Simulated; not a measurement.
Results of a calculation; reference values are marked as such.
N5+, 2 electrons, occupied as 1s1.5 2p0.5 (fractional occupations, a model configuration).

Code: a radial shooting solver on a logarithmic mesh with Libxc functionals. Model: non-relativistic Kohn-Sham, PW91, spin-polarised, spherical densities, point nucleus; open shells are filled with parallel spins first.

Energy parts (eV):
| part | energy |
|---|---|
| total | -1006.721 |
| kinetic | 1005.765 |
| electron-nucleus | -2086.121 |
| Hartree | 162.676 |
| exchange-correlation | -89.041 |

Orbitals (lengths in bohr, moments of r in powers of bohr; r(90%) holds 90 % of the orbital's charge):
| orbital | occ. | eigenvalue (eV) | <r> | r(90%) |
|---|---|---|---|---|
| 1s up | 1 | -547.8803 | 0.2219 | 0.396 |
| 1s down | 0.5 | -534.3264 | 0.2236 | 0.399 |
| 2p up | 0.5 | -106.6523 | 0.8509 | 1.37 |

The highest occupied level is 2p up at -106.65 eV. Summed over all electrons, <r^2> = 0.5372 bohr^2, which gives a Langevin (diamagnetic) susceptibility term of -0.425 x 10^-6 cm^3/mol. Spin moment in Bohr magnetons: 1. The density falls to 0.001 e/bohr^3 at r = 1.80 bohr. The spin density at the nucleus is 52.83 e/bohr^3 (1s 52.83), a Fermi contact field of 2.77e+03 T. The electron density at the nucleus is 155.7 e/bohr^3.

Run on one thread of a shared host, so times are rough (Arm Neoverse V2): 0.05 s of CPU time, 0.05 s wall, 13 iterations on 2476 mesh points.
